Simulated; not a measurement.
The gradient vanishes at this geometry of [SiH2F3]−.

```xyz
6

Si    -0.0551    -0.0119    -0.0165
F      0.0297    -0.1053     1.6318
F      1.6365    -0.0197    -0.0780
F     -0.0511     1.4553    -0.7784
H     -1.5975     0.0619     0.0833
H     -0.0573    -1.2854    -0.8421
```
Charge -1, spin multiplicity 1.

Task: A frequency calculation with PBE0-D3(BJ)/def2-TZVPD, restricted as run follows. What does it show?

Result: Minimum. Vibrational wavenumbers (cm⁻¹): 140, 329, 447, 588, 601, 725, 826, 845, 1036, 1157, 1839, 2028. The finite-difference Hessian keeps the D3 coordination weights fixed. Another start of this set ends 5.49 kcal/mol lower at this level (trigonal bipyramidal, trans F/F; that end against this one: F–Si 1.64/1.71 against 1.65/1.69 Å; H–Si 1.50 against 1.52/1.55 Å; sorted bond angles differing by up to 60°; C2v).
